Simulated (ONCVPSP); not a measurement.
**Hardness and transferability of assorted potentials**

Generated with ld1.x 7.5 (TM, RRKJ, ultrasoft, PAW), atompaw 4.2 or ONCVPSP 4.0.1. The cutoff is in Ry: for ld1.x and atompaw files where the sum of valence levels is converged to 10 mRy in a Bessel basis, for ONCV files where the hardest occupied wave has 1 mHa per electron of residual kinetic energy. The error is the largest all-electron minus pseudo excitation energy over each file’s own test configurations (ionisations up to +4, promotions, holes and added fractions of an electron), all of which were solved. The labels leave out finer settings (local radius, basis sizes, second energies), which also bear on the numbers. Spin-polarised tests are not counted. The rows are a selection from randomly drawn settings: files with unsolved tests, undetermined cutoffs or missed reference levels are left out.

A true bound ghost makes a file unfit for plane-wave use even where its test errors are small: the radial tests pick states by their node count and pass the ghost by.

| element | potential | cutoff (Ry) | largest error (meV) | bound ghosts |
| --- | --- | --- | --- | --- |
| S | ONCV, LDA (Perdew-Wang 92), scalar-relativistic, rc 1.68/1.35/1.25 (spd), local smoothed, core correction no, reference 3s1.75 3p4.25, qcut 4.5/6.3/7.9, projectors 2/2/1 | 32 | +25 | none |
| Cl | ONCV, LDA (Perdew-Wang 92), scalar-relativistic, rc 0.80/0.65 (sp), local smoothed, core correction no, reference 2s2 2p6 3s1 3p6, qcut 19.5/18.2, projectors 3/2 | 323 | +47 | none |
| As | ONCV, PBE, scalar-relativistic, rc 0.85/1.25/0.90 (spd), local smoothed, core correction yes, reference 3s2 3p6 3d10 4s2 4p2, qcut 15.4/13.8/19.1, projectors 2/2/2 | 271 | -14 | none |
| I | ONCV, LDA (Perdew-Wang 92), scalar-relativistic, rc 1.10/1.55/1.10 (spd), local smoothed, core correction yes, reference 4s2 4p6 4d10 5s2 5p5, qcut 8.4/7.1/16.8, projectors 2/2/1 | 128 | -33 | none |
| Cf | ONCV, LDA (Perdew-Zunger), scalar-relativistic, rc 1.90/2.90/0.90/0.95 (spdf), local smoothed, core correction yes, reference 5d10 5f10 6s2 6p6 7s1.75 7p0.25, qcut 4.7/3.8/10/12.7, projectors 2/2/2/1 | 160 | -187 | s, p |

Problem. Fill in the row for Am: ONCV, PBE, scalar-relativistic, rc 3.45/3.35/2.95/1.65 (spdf), local smoothed, core correction yes, reference 5f7 6p6 7s1 7p1, qcut 1.7/3.6/3.8/8.7, projectors 1/3/2/2.

Solution. cutoff 68 Ry, largest error -33 meV, bound ghosts: s.

Problem. Fill in the row for Re: ONCV, PBE, fully relativistic, rc 1.70/1.30/2.10 (spd), local smoothed, core correction yes, reference 5s2 5p6 5d5 6s2, qcut 9.4/6.4/7.9, projectors 2/2/2.

Solution. cutoff 90 Ry, largest error -70 meV, bound ghosts: none.

Problem. Fill in the row for Cl: ONCV, LDA (Perdew-Wang 92), scalar-relativistic, rc 1.40/1.00/1.25 (spd), local smoothed, core correction yes, reference 3s1.75 3p5.25, qcut 4.4/7.3/7.5, projectors 1/3/2.

Solution. cutoff 94 Ry, largest error +11 meV, bound ghosts: p.

Run times: 8 timed runs behind this needed 2 to 9.2 s of wall time each (median 4.2 s), on one thread (processor not recorded).
